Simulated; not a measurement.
One group Y is varied and pulled off as a radical: drum (HSn)5(YSn)O6(HCO2)6. Gas-phase values, no solvent. Each species was relaxed from one start; no search for lower structures was made at this level. In the def2 sets, heavy atoms carry core potentials. Strings in code marks are SMILES.

Level of theory: PBE-D3(BJ)/def2-SVP.

| species | HOMO (eV) | LUMO (eV) |
|---|---|---|
| Y = methyl (drum (HSn)5(methylSn)O6(HCO2)6) | -6.66 | -2.51 |
| Y = isopropyl (drum (HSn)5(isopropylSn)O6(HCO2)6) | -6.34 | -2.51 |
| Y = n-butyl (drum (HSn)5(n-butylSn)O6(HCO2)6) | -6.50 | -2.50 |
| Y = tert-butyl | -6.23 | -2.52 |
| Y = allyl | -6.01 | -2.54 |
| Y = benzyl | -5.68 | -2.57 |
